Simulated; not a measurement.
## Nudged elastic band run: CH$_{6}$ClGaO

Input file:

```yaml
crystal:
  periodic: [false, false, false]
  atoms:
    - { symbol: Ga, position_ang: [-0.347457, 0.670308, -0.00835] }
    - { symbol: H, position_ang: [-0.013653, 2.132207, -0.48489] }
    - { symbol: C, position_ang: [0.26128, -0.289451, 1.599301] }
    - { symbol: Cl, position_ang: [-2.305251, -0.057599, -0.843943] }
    - { symbol: H, position_ang: [0.939178, 0.166361, -2.337919] }
    - { symbol: O, position_ang: [0.584257, -0.425096, -1.656291] }
    - { symbol: H, position_ang: [1.355519, -0.218527, 1.705972] }
    - { symbol: H, position_ang: [-0.198167, 0.149067, 2.499688] }
    - { symbol: H, position_ang: [-0.02432, -1.351068, 1.549898] }
    - { symbol: H, position_ang: [-0.251386, -0.776103, -2.023467] }
basis:
  gaussian: { orbitals: def2-SVP }
hamiltonian:
  xc: b3lyp
neb:
  order_check: false
  images: 7
  f_tol: 0.05
  max_iterations: 48
  final_atoms:
    - { symbol: Ga, position_ang: [-0.7590095, -0.52812889, 0.12009741] }
    - { symbol: H, position_ang: [1.60184517, 2.39593149, -2.58321339] }
    - { symbol: C, position_ang: [0.11413071, -0.56438157, 1.86853232] }
    - { symbol: Cl, position_ang: [-2.89464429, -0.82124315, -0.18143868] }
    - { symbol: H, position_ang: [1.31715992, 1.77177364, -2.24787178] }
    - { symbol: O, position_ang: [0.16178447, -0.24491621, -1.39122448] }
    - { symbol: H, position_ang: [1.17290711, -0.28832935, 1.76447945] }
    - { symbol: H, position_ang: [-0.38548273, 0.1350185, 2.55497456] }
    - { symbol: H, position_ang: [0.04145265, -1.57696437, 2.29367601] }
    - { symbol: H, position_ang: [-0.37014352, -0.2786611, -2.19801242] }
  initial_path:
    images:
      - { positions_ang: [[-0.347457, 0.670308, -0.00835], [-0.013653, 2.132207, -0.48489], [0.26128, -0.289451, 1.599301], [-2.305251, -0.057599, -0.843943], [0.939178, 0.166361, -2.337919], [0.584257, -0.425096, -1.656291], [1.355519, -0.218527, 1.705972], [-0.198167, 0.149067, 2.499688], [-0.02432, -1.351068, 1.549898], [-0.251386, -0.776103, -2.023467]] }
      - { positions_ang: [[-0.42618352, 0.56041874, -0.01570465], [0.08467381, 2.0023655, -0.63260773], [0.25693202, -0.30022663, 1.62257974], [-2.39793574, 0.06568326, -0.76475904], [0.83742105, 0.33535305, -2.16999547], [0.53474688, -0.4232376, -1.70517024], [1.34396877, -0.19131811, 1.68936792], [-0.19736814, 0.15910181, 2.51064506], [0.00987508, -1.36526715, 1.62142816], [-0.04613022, -0.84277386, -2.15578475]] }
      - { positions_ang: [[-0.50491004, 0.45052949, -0.02305929], [0.18300062, 1.87252399, -0.78032546], [0.25258405, -0.31100227, 1.64585848], [-2.49062049, 0.18896553, -0.68557508], [0.73566411, 0.50434509, -2.00207194], [0.48523677, -0.42137921, -1.75404948], [1.33241854, -0.16410921, 1.67276384], [-0.19656928, 0.16913662, 2.52160211], [0.04407016, -1.37946631, 1.69295833], [0.15912557, -0.90944472, -2.2881025]] }
      - { positions_ang: [[-0.58363657, 0.34064023, -0.03041394], [0.28132742, 1.74268249, -0.92804319], [0.24823607, -0.3217779, 1.66913722], [-2.58330523, 0.31224779, -0.60639112], [0.63390716, 0.67333714, -1.83414841], [0.43572665, -0.41952081, -1.80292872], [1.32086831, -0.13690032, 1.65615976], [-0.19577042, 0.17917143, 2.53255917], [0.07826525, -1.39366546, 1.76448849], [0.36438135, -0.97611559, -2.42042026]] }
      - { positions_ang: [[-0.66236309, 0.23075097, -0.03776858], [0.37965423, 1.61284098, -1.07576093], [0.2438881, -0.33255354, 1.69241596], [-2.67598997, 0.43553006, -0.52720716], [0.53215021, 0.84232918, -1.66622488], [0.38621654, -0.41766241, -1.85180796], [1.30931808, -0.10969142, 1.63955569], [-0.19497156, 0.18920624, 2.54351623], [0.11246033, -1.40786461, 1.83601865], [0.56963713, -1.04278645, -2.55273801]] }
      - { positions_ang: [[-0.68652469, 0.04103101, 0.00169791], [0.68520197, 1.80861361, -1.45262404], [0.21144875, -0.39051054, 1.73644505], [-2.73065355, 0.12133676, -0.44076504], [0.72840264, 1.0746903, -1.8116366], [0.33010852, -0.37447586, -1.73666209], [1.27521533, -0.15435091, 1.67078663], [-0.24259935, 0.17565931, 2.54638081], [0.09470841, -1.45013955, 1.95043299], [0.33469197, -0.85175511, -2.46405661]] }
      - { positions_ang: [[-0.71068629, -0.14868896, 0.04116441], [0.9907497, 2.00438624, -1.82948716], [0.1790094, -0.44846755, 1.78047414], [-2.78531713, -0.19285655, -0.35432292], [0.92465507, 1.30705141, -1.95704833], [0.2740005, -0.33128931, -1.62151622], [1.24111259, -0.19901039, 1.70201757], [-0.29022714, 0.16211237, 2.54924539], [0.07695649, -1.49241449, 2.06484733], [0.09974681, -0.66072377, -2.37537522]] }
      - { positions_ang: [[-0.7348479, -0.33840893, 0.08063091], [1.29629744, 2.20015886, -2.20635027], [0.14657006, -0.50642456, 1.82450323], [-2.83998071, -0.50704985, -0.2678808], [1.1209075, 1.53941253, -2.10246005], [0.21789249, -0.28810276, -1.50637035], [1.20700985, -0.24366987, 1.73324851], [-0.33785493, 0.14856544, 2.55210997], [0.05920457, -1.53468943, 2.17926167], [-0.13519836, -0.46969243, -2.28669382]] }
      - { positions_ang: [[-0.7590095, -0.52812889, 0.12009741], [1.60184517, 2.39593149, -2.58321339], [0.11413071, -0.56438157, 1.86853232], [-2.89464429, -0.82124315, -0.18143868], [1.31715992, 1.77177364, -2.24787178], [0.16178447, -0.24491621, -1.39122448], [1.17290711, -0.28832935, 1.76447945], [-0.38548273, 0.1350185, 2.55497456], [0.04145265, -1.57696437, 2.29367601], [-0.37014352, -0.2786611, -2.19801242]] }
```

Launched with:

```bash
$ dft run input.yaml --threads 2 --pin off --max-ram 3072MiB --backend cpu --events-out ev --progress --plain --runs-dir out
```

Output, in part (warnings, iteration lines, the closing report on the highest movable image, with atoms numbered from 0):

```
NEB end point (image 0): max|allowed force component| = 1.756e-2 eV/Å (the criterion of neb.relax_end_points is 1.000e-2)
NEB end point (image 8): max|allowed force component| = 2.740e-2 eV/Å (the criterion of neb.relax_end_points is 1.000e-2)
NEB iter   1: max|band force component| = 1.222e1 eV/Å  barrier→ = 2.1023 eV  barrier← = 1.8817 eV  Δτ_max = 0.2000 Å  (239 SCF iters)
NEB iter   2: max|band force component| = 2.142e0 eV/Å  barrier→ = 1.5052 eV  barrier← = 1.2847 eV  Δτ_max = 0.2000 Å  (200 SCF iters)
NEB iter   3: max|band force component| = 3.393e0 eV/Å  barrier→ = 1.3917 eV  barrier← = 1.1712 eV  Δτ_max = 0.1003 Å  (200 SCF iters)
NEB iter   4: max|band force component| = 2.113e0 eV/Å  barrier→ = 1.2086 eV  barrier← = 0.9881 eV  Δτ_max = 0.1010 Å  (195 SCF iters)
NEB iter   5: max|band force component| = 1.185e0 eV/Å  barrier→ = 1.3419 eV  barrier← = 1.1214 eV  Δτ_max = 0.0991 Å  (192 SCF iters)
NEB iter   6: max|band force component| = 1.191e0 eV/Å  barrier→ = 1.3188 eV  barrier← = 1.0982 eV  Δτ_max = 0.1023 Å  (196 SCF iters)
NEB iter   7: max|band force component| = 8.996e-1 eV/Å  barrier→ = 1.2130 eV  barrier← = 0.9924 eV  Δτ_max = 0.1001 Å  (199 SCF iters)
NEB iter   8: max|band force component| = 9.503e-1 eV/Å  barrier→ = 1.0860 eV  barrier← = 0.8654 eV  Δτ_max = 0.0501 Å  (201 SCF iters)
NEB iter   9: max|band force component| = 5.691e-1 eV/Å  barrier→ = 0.9697 eV  barrier← = 0.7492 eV  Δτ_max = 0.0500 Å  (186 SCF iters)
NEB iter  10: max|band force component| = 7.355e-1 eV/Å  barrier→ = 0.8870 eV  barrier← = 0.6664 eV  CI = image 3  Δτ_max = 0.0997 Å  (179 SCF iters)
NEB iter  11: max|band force component| = 8.536e-1 eV/Å  barrier→ = 1.0187 eV  barrier← = 0.7981 eV  CI = image 3  Δτ_max = 0.1957 Å  (177 SCF iters)
NEB iter  12: max|band force component| = 1.294e0 eV/Å  barrier→ = 1.1996 eV  barrier← = 0.9791 eV  CI = image 3  Δτ_max = 0.1005 Å  (195 SCF iters)
NEB iter  13: max|band force component| = 6.816e-1 eV/Å  barrier→ = 1.2264 eV  barrier← = 1.0059 eV  CI = image 3  Δτ_max = 0.1280 Å  (200 SCF iters)
NEB iter  14: max|band force component| = 6.204e-1 eV/Å  barrier→ = 1.2175 eV  barrier← = 0.9969 eV  CI = image 3  Δτ_max = 0.0703 Å  (185 SCF iters)
NEB iter  15: max|band force component| = 3.184e-1 eV/Å  barrier→ = 1.1997 eV  barrier← = 0.9791 eV  CI = image 3  Δτ_max = 0.0643 Å  (183 SCF iters)
NEB iter  16: max|band force component| = 1.369e-1 eV/Å  barrier→ = 1.1968 eV  barrier← = 0.9763 eV  CI = image 3  Δτ_max = 0.0409 Å  (168 SCF iters)
NEB iter  17: max|band force component| = 8.167e-2 eV/Å  barrier→ = 1.1957 eV  barrier← = 0.9751 eV  CI = image 3  Δτ_max = 0.0136 Å  (156 SCF iters)
NEB iter  18: max|band force component| = 4.832e-2 eV/Å  barrier→ = 1.1947 eV  barrier← = 0.9741 eV  CI = image 3  Δτ_max = 0.0000 Å  (350 SCF iters)
Total energy: -68072.31428485 eV, -2501.6114088963 hartree
Atom 0 at    -0.443961     0.126413    -0.152694 Å, force    -0.013600    -0.006111     0.036159 eV/Å
Atom 1 at     0.330147     1.600144    -0.944540 Å, force    -0.011605     0.013340    -0.013054 eV/Å
Atom 2 at     0.257750    -0.307460     1.622955 Å, force    -0.003895    -0.002114     0.001611 eV/Å
Atom 3 at    -2.561885     0.161680    -0.671451 Å, force    -0.001809    -0.000219    -0.005165 eV/Å
Atom 4 at     0.577525     0.834887    -1.545716 Å, force     0.024818    -0.048114     0.000367 eV/Å
Atom 5 at     0.587782    -0.463874    -1.711605 Å, force     0.028761     0.034790    -0.014802 eV/Å
Atom 6 at     1.355411    -0.241663     1.622922 Å, force     0.000738     0.002732    -0.004660 eV/Å
Atom 7 at    -0.148038     0.384469     2.375617 Å, force    -0.001032     0.001073    -0.001856 eV/Å
Atom 8 at    -0.041761    -1.332375     1.890997 Å, force     0.000918    -0.001618     0.001045 eV/Å
Atom 9 at     0.087029    -0.762121    -2.486487 Å, force    -0.023293     0.006241     0.000354 eV/Å
Dipole moment:     0.256944    -0.091669     0.005329 e Å
```

It converged. A vibrational analysis at the climbing image gives one clearly imaginary mode, 1266i cm⁻¹: a first-order saddle point. The orbitals stay closed-shell, which can raise the energy where a bond breaks towards radicals; this wasn't checked here.

Final band (atoms are numbered from 1 in the order of the input):

```json
{"image": "0", "path coordinate (Å)": "0.00", "energy (eV)": "0.00", "Ga1–H2 (Å)": "1.57", "H5–O6 (Å)": "0.97", "H2–H5 (Å)": "2.86"}
{"image": "1", "path coordinate (Å)": "0.61", "energy (eV)": "0.07", "Ga1–H2 (Å)": "1.58", "H5–O6 (Å)": "0.97", "H2–H5 (Å)": "2.37"}
{"image": "2", "path coordinate (Å)": "1.23", "energy (eV)": "0.33", "Ga1–H2 (Å)": "1.62", "H5–O6 (Å)": "0.99", "H2–H5 (Å)": "1.70"}
{"image": "3", "path coordinate (Å)": "1.84", "energy (eV)": "1.19", "Ga1–H2 (Å)": "1.84", "H5–O6 (Å)": "1.31", "H2–H5 (Å)": "1.00"}
{"image": "4", "path coordinate (Å)": "2.66", "energy (eV)": "0.37", "Ga1–H2 (Å)": "2.48", "H5–O6 (Å)": "2.14", "H2–H5 (Å)": "0.77"}
{"image": "5", "path coordinate (Å)": "3.49", "energy (eV)": "0.24", "Ga1–H2 (Å)": "3.24", "H5–O6 (Å)": "2.60", "H2–H5 (Å)": "0.76"}
{"image": "6", "path coordinate (Å)": "4.31", "energy (eV)": "0.23", "Ga1–H2 (Å)": "3.79", "H5–O6 (Å)": "2.53", "H2–H5 (Å)": "0.76"}
{"image": "7", "path coordinate (Å)": "5.14", "energy (eV)": "0.22", "Ga1–H2 (Å)": "4.25", "H5–O6 (Å)": "2.49", "H2–H5 (Å)": "0.76"}
{"image": "8", "path coordinate (Å)": "5.97", "energy (eV)": "0.22", "Ga1–H2 (Å)": "4.63", "H5–O6 (Å)": "2.48", "H2–H5 (Å)": "0.76"}
```

Time of the run: 7 min on 2 threads of Intel(R) Xeon(R) Platinum 8375C CPU @ 2.90GHz (Ice Lake) (shared host), peak memory 0.3 GiB.
